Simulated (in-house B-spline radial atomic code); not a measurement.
Ionisation energies along the 34-electron series, configuration 1s2 2s2 2p6 3s2 3p6 3d10 4s2 4p1/2(2) 4p3/2(2), as differences of self-consistent energies. Dirac energy differences include first-order Breit, QED and recoil terms. NIST's values go from ground level to ground level; the uncertainty of those that are theory runs from under 0.1 % in few-electron ions to several per cent in heavy many-electron ones. Computed with a B-spline radial code for spherical atoms: Dirac-Hartree-Fock, jj configuration that fills j = l - 1/2 first, finite nuclei.

A number in brackets counts the electrons of a j subshell.

```
  ion              configuration after  ionisation energy (eV)  IE/(q+1)² (eV)  -ε less Coulomb ΔSCF (eV)  Breit and QED recoil part (eV)  tabulated value (eV)  computed minus tabulated (eV)
Th56+  [Ar] 3d10 4s2 4p1/2(2) 4p3/2(1)                  3520.1          1.0834                    0.54036                         -3.8542                  3522                             -2
Pa57+  [Ar] 3d10 4s2 4p1/2(2) 4p3/2(1)                  3634.8          1.0805                    0.54216                         -4.0325                  3637                             -2
 U58+  [Ar] 3d10 4s2 4p1/2(2) 4p3/2(1)                  3751.5          1.0777                    0.54397                         -4.2163                  3753                             -2
Np59+  [Ar] 3d10 4s2 4p1/2(2) 4p3/2(1)                       ?               ?                          ?                               ?                     ?                              ?
Pu60+  [Ar] 3d10 4s2 4p1/2(2) 4p3/2(1)                  3990.5          1.0724                    0.54762                         -4.6004                  3993                             -3
Am61+  [Ar] 3d10 4s2 4p1/2(2) 4p3/2(1)                       ?               ?                          ?                               ?                     ?                              ?
Cm62+  [Ar] 3d10 4s2 4p1/2(2) 4p3/2(1)                       ?               ?                          ?                               ?                     ?                              ?
Bk63+  [Ar] 3d10 4s2 4p1/2(2) 4p3/2(1)                  4363.4          1.0653                    0.55319                         -5.2196                  4365                             -2
Cf64+  [Ar] 3d10 4s2 4p1/2(2) 4p3/2(1)                  4491.6          1.0631                    0.55508                         -5.4378                  4494                             -2
Es65+  [Ar] 3d10 4s2 4p1/2(2) 4p3/2(1)                  4621.7           1.061                    0.55697                         -5.6622                  4620                              2
Fm66+  [Ar] 3d10 4s2 4p1/2(2) 4p3/2(1)                  4753.8           1.059                    0.55888                         -5.8929                  4760                             -6
Md67+  [Ar] 3d10 4s2 4p1/2(2) 4p3/2(1)                  4887.8           1.057                     0.5608                         -6.1298                  4890                             -2
No68+  [Ar] 3d10 4s2 4p1/2(2) 4p3/2(1)                  5023.8          1.0552                    0.56273                         -6.3732                  5030                             -6
Lr69+  [Ar] 3d10 4s2 4p1/2(2) 4p3/2(1)                  5161.7          1.0534                    0.56468                         -6.6232                  5160                              2
Rf70+  [Ar] 3d10 4s2 4p1/2(2) 4p3/2(1)                  5301.7          1.0517                    0.56663                         -6.8798                  5300                              2
Db71+  [Ar] 3d10 4s2 4p1/2(2) 4p3/2(1)                  5443.6          1.0501                     0.5686                         -7.1432                  5450                             -6
Sg72+  [Ar] 3d10 4s2 4p1/2(2) 4p3/2(1)                  5587.5          1.0485                    0.57057                         -7.4136                  5590                             -2
Bh73+  [Ar] 3d10 4s2 4p1/2(2) 4p3/2(1)                  5733.4           1.047                    0.57255                          -7.691                  5740                             -7
Hs74+  [Ar] 3d10 4s2 4p1/2(2) 4p3/2(1)                  5881.3          1.0456                    0.57454                         -7.9758                  5880                              1
Mt75+  [Ar] 3d10 4s2 4p1/2(2) 4p3/2(1)                  6031.2          1.0442                    0.57653                         -8.2682                  6030                              1
```

**Question.** Fill in the row of Np59+.

**Answer.** ionisation energy (eV): 3870.0; IE/(q+1)² (eV): 1.075; -ε less Coulomb ΔSCF (eV): 0.54579; Breit and QED recoil part (eV): -4.4055; tabulated value (eV): 3872; computed minus tabulated (eV): -2.

**Question.** Fill in the row of Am61+.

**Answer.** ionisation energy (eV): 4112.9; IE/(q+1)² (eV): 1.0699; -ε less Coulomb ΔSCF (eV): 0.54946; Breit and QED recoil part (eV): -4.8011; tabulated value (eV): 4115; computed minus tabulated (eV): -2.

**Question.** Fill in the row of Cm62+.

**Answer.** ionisation energy (eV): 4237.2; IE/(q+1)² (eV): 1.0676; -ε less Coulomb ΔSCF (eV): 0.55132; Breit and QED recoil part (eV): -5.0073; tabulated value (eV): 4239; computed minus tabulated (eV): -2.

Time and hardware: 40 timed runs behind this took 0.3 to 1 s of wall time each (median 0.49 s), on one thread (processor not recorded).
